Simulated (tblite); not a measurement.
Start geometry of `C=C(C)[SiH2][C@H](F)CC` from a force field or distance geometry (Å):
```
atom  x, y, z in Å
C1     2.154    1.972    0.311
C2     1.673    0.923   -0.388
C3     1.457    0.970   -1.861
Si4    1.283   -0.715    0.434
C5    -0.484   -1.275    0.154
F6    -0.648   -1.476   -1.200
C7    -1.570   -0.300    0.608
C8    -2.957   -0.872    0.394
H9     2.377    2.912   -0.183
H10    2.317    1.941    1.388
H11    1.742    1.940   -2.284
H12    2.030    0.202   -2.381
H13    0.384    0.831   -2.094
H14    1.521   -0.582    1.904
H15    2.243   -1.733   -0.050
H16   -0.629   -2.245    0.642
H17   -1.495    0.643    0.059
H18   -1.448   -0.073    1.675
H19   -3.140   -1.080   -0.664
H20   -3.091   -1.807    0.955
H21   -3.726   -0.160    0.732
```

**Question.** What comes out of this run: GFN2-xTB geometry optimisation, gas phase (tblite)?

**Answer.** 
```
atom  x, y, z in Å
C1     1.9094    1.9679    0.3459
C2     1.6234    0.8850   -0.3667
C3     1.4602    0.9541   -1.8563
Si4    1.3789   -0.8094    0.4329
C5    -0.4595   -1.3277    0.1610
F6    -0.6321   -1.6011   -1.1977
C7    -1.4679   -0.2657    0.5786
C8    -2.9091   -0.7374    0.4174
H9     2.0321    2.9391   -0.1107
H10    2.0382    1.9309    1.4147
H11    1.5297    1.9790   -2.2160
H12    2.2334    0.3595   -2.3413
H13    0.4999    0.5388   -2.1567
H14    1.6058   -0.7518    1.8804
H15    2.2149   -1.8251   -0.2126
H16   -0.6892   -2.2742    0.6650
H17   -1.3058    0.6279   -0.0278
H18   -1.2706   -0.0052    1.6202
H19   -3.0965   -1.0185   -0.6165
H20   -3.1014   -1.6032    1.0480
H21   -3.6026    0.0538    0.6933
```

The energy falls by 3.1 kcal/mol over 85 L-BFGS steps, the largest force on an atom goes from 1.72 to 0.010 eV/Å, and the atoms move by 0.200 Å rms after alignment. The bond that changes most is Si4–C5 (SiH2 silicon to sp3 C–F carbon), which lengthens by 0.055 Å. Bonds longer at the end by more than 0.005 Å: 5 of 20; shorter: 11. Among the angles that change most is H14–Si4–H15, from 106.3° to 111.9°. Among the dihedrals that turn most is C1–C2–Si4–H15, from -112° to -128°. Rotational constants go from 2571, 927.5, 908.8 to 2359, 970.8, 942.8 MHz. The orientation of the end geometry is arbitrary; only internal coordinates are fixed.

The run took 0.5 s on one thread, Intel Xeon 6975P-C (x86_64), on a shared host.

Its GFN2-xTB frequencies are all real (lowest 39 cm⁻¹). One conformer, not necessarily the lowest.

The numbers are calculated, not measured.
